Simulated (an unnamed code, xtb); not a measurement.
One start, two levels: H8Si4 (intended: SMILES [SiH2]1[SiH2][SiH2][SiH2]1), bond Si4-H11 stretched by 1.4 A.

```xyz
12

Si     0.2106     1.3428     0.8119
Si    -0.6897     0.9076    -1.1846
Si    -0.4354    -1.2811    -0.8222
Si     0.4649    -0.8458     1.1743
H      1.5009     2.0381     0.6971
H     -0.7596     1.9475     1.7362
H      0.1546     1.3871    -2.2885
H     -2.1059     1.2967    -1.2495
H      0.5348    -1.8858    -1.7465
H     -1.7257    -1.9763    -0.7074
H      3.2297    -1.6054     1.3009
H     -0.3794    -1.3254     2.2783
```
Charge 0, spin multiplicity 1.

With GFN2-xTB in xtb the first stationary point (minimum) lies 77.3 kcal/mol below the start; the intended bonds are there; point group D4h.

**Question.** What does PBE0-D3(BJ)/def2-TZVP, restricted in the unnamed code give from the same start?

**Answer.** The same connectivity: the first stationary point (minimum) lies 95.4 kcal/mol below the start; the intended bonds are there; point group D2d.
Distances (Å): Si1–Si2 2.351, Si1–Si4 2.351, Si1–H5 1.487, Si1–H6 1.490, Si2–Si3 2.351, Si2–H7 1.490, Si2–H8 1.487, Si3–Si4 2.351, Si3–H9 1.487, Si3–H10 1.490, Si4–H11 1.490, Si4–H12 1.487; angles (°): Si2–Si1–Si4 86.6, Si2–Si1–H5 120.1, Si2–Si1–H6 109.3, Si4–Si1–H5 120.1, Si4–Si1–H6 109.3, H5–Si1–H6 109.3, Si1–Si2–Si3 86.6, Si1–Si2–H7 109.3, Si1–Si2–H8 120.1, Si3–Si2–H7 109.3, Si3–Si2–H8 120.1, H7–Si2–H8 109.3, Si2–Si3–Si4 86.6, Si2–Si3–H9 120.1 (the first ones only).  Bonds are judged by distance (1.2 times the sum of covalent radii, 1.32 for bridging hydrogen, 1.5 where pieces are held stiffly; atoms across a flat four-ring of two O, N, S or halogen bridges, and doubly bridged s-block atoms, are not joined).
